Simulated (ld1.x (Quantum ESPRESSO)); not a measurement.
**thorium: variants of one TM potential**

Base potential:

- Element: Th (Z = 90)
- Generator: ld1.x (Quantum ESPRESSO) 7.5
- Type: norm-conserving Troullier–Martins (Kleinman–Bylander form)
- Functional: PBEsol
- Relativity: scalar-relativistic
- Frozen core: [Xe] 4f14 5d10 6s2
- Valence charge: 10
- Reference configuration: 5f0 6p6 6d2 7s2 7p0
- Partial waves: 7s (bound): rc 3.45 bohr; 6d (bound): rc 4.20 bohr; 5f (bound, empty): rc 1.65 bohr; 6p (bound): rc 2.60 bohr
- Local potential: the p channel
- Core correction: Bessel-smoothed model core inside 1.20 bohr

All-electron outer shells of the reference configuration (PBEsol, scalar-relativistic, ld1.x):

```
shell  level (eV)  outermost node (bohr)  outermost maximum (bohr)
   5d      -90.87                   0.44                      0.83
   6s      -45.96                   0.81                      1.40
   6p      -23.35                   0.93                      1.67
   7s       -4.45                   1.82                      3.53
   5f       -3.84                   0.46                      1.15
   6d       -3.10                   1.13                      2.43
   7p       -1.23                   2.27                      4.83
```

Cutoffs, loose and tight: the cutoffs (Ry, on a coarse ladder) from which the occupation-weighted sum of valence levels, in a spherical-Bessel basis at the reference potential, stays within 10 and 1 mRy of its value at 400 Ry. They do not see the model core or the augmentation charge, which bear on the density cutoff. Test errors are all-electron minus pseudo excitation energies from the reference, over the configurations 5f0 6p6 6d2 7s1 7p0; 5f0 6p6 6d2 7s0 7p0; 5f0 6p6 6d1 7s0 7p0; 5f0 6p6 6d2 7s0 7p2; 5f1 6p6 6d2 7s0 7p0; 5f0 6p5 6d2 7s2 7p0; 5f0 6p6 6d1 7s2 7p0. A dash means not determined; rows that change the core or the reference have their own tests. The largest error is taken over the tests solved by every variant that gives reliable tests at all: 5f0 6p6 6d1 7s0 7p0; 5f0 6p6 6d2 7s0 7p0; 5f1 6p6 6d2 7s0 7p0.

For the base: The cutoffs count occupied waves only; the empty 5f level needs 80 Ry at the loose tolerance.

A true bound ghost makes a file unfit for plane-wave use even where its test errors are small: the radial tests pick states by their node count and pass the ghost by. Where a test does run into it, the solver fails or the error is huge.

| change | outcome | cutoff, loose | cutoff, tight | bound ghosts | largest test error (meV) |
| --- | --- | --- | --- | --- | --- |
| base | generated | 18 Ry | 35 Ry | s | -348 |
| wave 6d (bound): rc 4.20 bohr becomes 6d (bound): rc 4.68 bohr | generated | 18 Ry | 35 Ry | s | -354 |
| wave 6p (bound): rc 2.60 bohr becomes 6p (bound): rc 2.54 bohr | generated | 18 Ry | 35 Ry | s | -356 |
| type TM semilocal; local potential the f channel | generated | 18 Ry | 35 Ry | none | -346 |
| core correction Bessel-smoothed model core inside 1.48 bohr | generated | 18 Ry | 35 Ry | s | -344 |
| wave 5f (bound): rc 1.65 bohr becomes 5f (bound): rc 1.06 bohr | generated | 18 Ry | 35 Ry | s | -366 |
| wave 7s (bound): rc 3.45 bohr becomes 7s (bound): rc 3.60 bohr | generated | 18 Ry | 35 Ry | s | -349 |

What comes out with this change to the base: all radii but the core radius scaled by about 1.22 (s 4.20, p 3.16, d 5.12, f 2.02 bohr)?

outcome: generated; cutoff, loose: 10 Ry; cutoff, tight: 18 Ry; bound ghosts: s; largest test error (meV): -226.

Run times: 8 timed runs behind this took 2.6 to 3.4 s of wall time each (median 3.1 s), on one thread (processor not recorded).
